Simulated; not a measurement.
Molecular dynamics of BCl₃H₄OSi

The input (input.yaml):

```yaml
crystal:
  periodic: [false, false, false]
  atoms:
    - { symbol: B, position_ang: [-0.000734, -0.309809, -0.011935] }
    - { symbol: Cl, position_ang: [0.162662, 0.068253, 2.144748] }
    - { symbol: Cl, position_ang: [1.334811, 0.535354, -0.7874] }
    - { symbol: Cl, position_ang: [-1.658067, 0.069201, -0.532348] }
    - { symbol: O, position_ang: [0.22404, -1.708588, 0.296505] }
    - { symbol: Si, position_ang: [-0.756993, -2.986338, -0.292057] }
    - { symbol: H, position_ang: [-0.013482, -4.222333, 0.114724] }
    - { symbol: H, position_ang: [-2.108038, -2.938644, 0.357454] }
    - { symbol: H, position_ang: [-0.840777, -2.855285, -1.781526] }
    - { symbol: H, position_ang: [0.316977, -1.275315, 1.540237] }
basis:
  gaussian: { orbitals: def2-SVP }
hamiltonian:
  xc: lda
md:
  timestep: 0.5
  n_steps: 200
  ensemble: nve
  temperature: 300.0
  initial_velocities: maxwell_boltzmann
  seed: 4352
```

Launched with:

```bash
$ dft run input.yaml --threads 4 --pin off --max-ram 5120MiB --backend cpu --events-out ev --progress --plain --runs-dir out
```

It starts at the highest image of a converged band, a first-order saddle point between two minima.

Output, in part (one step line in 7, the closing report, with atoms numbered from 0):

```
md step     0: t =     0.00 fs  T =   300.0 K  F+E_penalty+E_count = -48045.88140452 eV  E_kin = 0.310224 eV  conserved = -48045.57118052 eV  (26 SCF iters)
md step     7: t =     3.50 fs  T =   160.2 K  F+E_penalty+E_count = -48045.73550628 eV  E_kin = 0.165654 eV  conserved = -48045.56985212 eV  (30 SCF iters)
md step    14: t =     7.00 fs  T =   183.9 K  F+E_penalty+E_count = -48045.76107465 eV  E_kin = 0.190182 eV  conserved = -48045.57089309 eV  (29 SCF iters)
md step    21: t =    10.50 fs  T =    73.5 K  F+E_penalty+E_count = -48045.64606767 eV  E_kin = 0.076003 eV  conserved = -48045.57006438 eV  (30 SCF iters)
md step    28: t =    14.00 fs  T =   139.4 K  F+E_penalty+E_count = -48045.71477131 eV  E_kin = 0.144122 eV  conserved = -48045.57064884 eV  (30 SCF iters)
md step    35: t =    17.50 fs  T =   113.0 K  F+E_penalty+E_count = -48045.68706429 eV  E_kin = 0.116875 eV  conserved = -48045.57018962 eV  (29 SCF iters)
md step    42: t =    21.00 fs  T =   201.5 K  F+E_penalty+E_count = -48045.77939902 eV  E_kin = 0.208413 eV  conserved = -48045.57098603 eV  (30 SCF iters)
md step    49: t =    24.50 fs  T =   165.6 K  F+E_penalty+E_count = -48045.74148425 eV  E_kin = 0.171250 eV  conserved = -48045.57023443 eV  (30 SCF iters)
md step    56: t =    28.00 fs  T =   197.8 K  F+E_penalty+E_count = -48045.77493111 eV  E_kin = 0.204567 eV  conserved = -48045.57036424 eV  (30 SCF iters)
md step    63: t =    31.50 fs  T =   241.3 K  F+E_penalty+E_count = -48045.82041898 eV  E_kin = 0.249481 eV  conserved = -48045.57093798 eV  (30 SCF iters)
md step    70: t =    35.00 fs  T =   187.7 K  F+E_penalty+E_count = -48045.76431762 eV  E_kin = 0.194133 eV  conserved = -48045.57018465 eV  (30 SCF iters)
md step    77: t =    38.50 fs  T =   249.0 K  F+E_penalty+E_count = -48045.82833470 eV  E_kin = 0.257495 eV  conserved = -48045.57083956 eV  (29 SCF iters)
md step    84: t =    42.00 fs  T =   180.1 K  F+E_penalty+E_count = -48045.75639939 eV  E_kin = 0.186266 eV  conserved = -48045.57013305 eV  (30 SCF iters)
md step    91: t =    45.50 fs  T =   282.1 K  F+E_penalty+E_count = -48045.86267250 eV  E_kin = 0.291740 eV  conserved = -48045.57093285 eV  (29 SCF iters)
md step    98: t =    49.00 fs  T =   230.4 K  F+E_penalty+E_count = -48045.80825839 eV  E_kin = 0.238296 eV  conserved = -48045.56996269 eV  (29 SCF iters)
md step   105: t =    52.50 fs  T =   339.5 K  F+E_penalty+E_count = -48045.92195903 eV  E_kin = 0.351054 eV  conserved = -48045.57090482 eV  (29 SCF iters)
md step   112: t =    56.00 fs  T =   295.7 K  F+E_penalty+E_count = -48045.87626227 eV  E_kin = 0.305747 eV  conserved = -48045.57051483 eV  (29 SCF iters)
md step   119: t =    59.50 fs  T =   316.0 K  F+E_penalty+E_count = -48045.89710151 eV  E_kin = 0.326740 eV  conserved = -48045.57036102 eV  (29 SCF iters)
md step   126: t =    63.00 fs  T =   336.6 K  F+E_penalty+E_count = -48045.91885006 eV  E_kin = 0.348042 eV  conserved = -48045.57080770 eV  (29 SCF iters)
md step   133: t =    66.50 fs  T =   381.0 K  F+E_penalty+E_count = -48045.96482510 eV  E_kin = 0.393945 eV  conserved = -48045.57088056 eV  (28 SCF iters)
md step   140: t =    70.00 fs  T =   404.8 K  F+E_penalty+E_count = -48045.98893510 eV  E_kin = 0.418569 eV  conserved = -48045.57036568 eV  (30 SCF iters)
md step   147: t =    73.50 fs  T =   420.1 K  F+E_penalty+E_count = -48046.00489685 eV  E_kin = 0.434391 eV  conserved = -48045.57050599 eV  (29 SCF iters)
md step   154: t =    77.00 fs  T =   482.4 K  F+E_penalty+E_count = -48046.06970246 eV  E_kin = 0.498872 eV  conserved = -48045.57083075 eV  (30 SCF iters)
md step   161: t =    80.50 fs  T =   413.2 K  F+E_penalty+E_count = -48045.99742095 eV  E_kin = 0.427267 eV  conserved = -48045.57015406 eV  (29 SCF iters)
md step   168: t =    84.00 fs  T =   455.6 K  F+E_penalty+E_count = -48046.04203183 eV  E_kin = 0.471119 eV  conserved = -48045.57091255 eV  (29 SCF iters)
md step   175: t =    87.50 fs  T =   331.1 K  F+E_penalty+E_count = -48045.91233516 eV  E_kin = 0.342373 eV  conserved = -48045.56996182 eV  (31 SCF iters)
md step   182: t =    91.00 fs  T =   437.9 K  F+E_penalty+E_count = -48046.02388723 eV  E_kin = 0.452792 eV  conserved = -48045.57109531 eV  (28 SCF iters)
md step   189: t =    94.50 fs  T =   381.7 K  F+E_penalty+E_count = -48045.96467871 eV  E_kin = 0.394748 eV  conserved = -48045.56993099 eV  (29 SCF iters)
md step   196: t =    98.00 fs  T =   509.9 K  F+E_penalty+E_count = -48046.09856739 eV  E_kin = 0.527238 eV  conserved = -48045.57132902 eV  (29 SCF iters)
md step   200: t =   100.00 fs  T =   486.0 K  F+E_penalty+E_count = -48046.07308135 eV  E_kin = 0.502589 eV  conserved = -48045.57049222 eV  (28 SCF iters)
Total energy: -48046.07311598 eV, -1765.6606202144 hartree
Atom 0 at    -0.005644    -0.487016    -0.427057 Å, force    -0.630402    -1.043111    -0.266387 eV/Å
Atom 1 at     0.210372     0.315289     2.593459 Å, force    -0.487993     1.092067     0.536793 eV/Å
Atom 2 at     1.349103     0.514999    -0.784520 Å, force     0.240468     0.409983     0.040910 eV/Å
Atom 3 at    -1.680242     0.072724    -0.600406 Å, force     0.393440    -0.000125     0.079683 eV/Å
Atom 4 at     0.208369    -1.813343    -0.208698 Å, force     0.207019     0.919249     0.195139 eV/Å
Atom 5 at    -0.799692    -3.144738    -0.350803 Å, force    -0.398712    -0.382074    -0.722260 eV/Å
Atom 6 at     0.075720    -4.353744    -0.192661 Å, force     0.057751     0.060700    -0.066551 eV/Å
Atom 7 at    -1.803581    -3.177144     0.751641 Å, force    -0.196456     0.124285     0.097679 eV/Å
Atom 8 at    -1.467575    -3.146426    -1.752251 Å, force     0.308859     0.045715     0.726139 eV/Å
Atom 9 at     0.640508    -0.733793     2.043040 Å, force     0.506027    -1.226689    -0.621144 eV/Å
Dipole moment:    -0.031327    -0.394494    -0.021885 e Å
```

The run went to its last step. The conserved energy stayed within 0.16 meV per atom of its start (net change 0.069 meV per atom), so the integration is sound. The kinetic energy rose, since the run started high on the potential surface and went downhill. It ends in pieces (BCl2H3OSi + ClH), so much of that is their flight and rotation, not heat. A run of 0.1 ps of so small a system gives no equilibrium averages. The orbitals stay closed-shell, which can raise the energy where a bond breaks towards radicals; this wasn't checked here.

Between its relaxed ends the band would form Cl2–H10 and break B1–Cl2, O5–H10. These pairs go: Cl2–H10 1.48 → 1.26 Å, B1–Cl2 2.20 → 3.13 Å, O5–H10 1.32 → 2.53 Å. In the last frame they stand as after the step (other bonds may differ from the relaxed reactants and products). It ends as BCl2H3OSi + ClH. Pairs count as bonded within 1.25 times the sum of covalent radii (0.12 Å more for H–H).

Last frame:

```xyz
10
Properties=species:S:1:pos:R:3
B -0.006 -0.487 -0.427
Cl 0.210 0.315 2.594
Cl 1.349 0.515 -0.784
Cl -1.680 0.073 -0.600
O 0.208 -1.813 -0.209
Si -0.800 -3.145 -0.351
H 0.076 -4.354 -0.193
H -1.804 -3.177 0.752
H -1.468 -3.146 -1.752
H 0.640 -0.734 2.043
```

The run took 2.4 min on 4 threads of Arm Neoverse V2, on a shared host, peak memory 0.17 GiB.
